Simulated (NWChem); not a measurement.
|  | SMILES | formula | geometry optimised at |
|---|---|---|---|
| A | [OH][In]([OH])[F] | InH2O2F | PBE0/def2-SVP |
| B | C#CC(=C)C | C5H6 | PBE0/def2-SVP |
| C | [I][SnH] | SnHI, singlet | PBE0/def2-SVP |
| D | [CH3][Sn][NH2] | CH5NSn, singlet | PBE0/def2-SVP |

Question: Rank by vertical ionisation energy (ΔSCF), lowest first, as NWChem gives it at B3LYP/def2-SVPD; def2 core potentials past Kr. Flexible species stand in one conformer each, which need not be the lowest.

Answer: D (8.33 eV), C (8.77 eV), B (9.03 eV), A (11.42 eV)
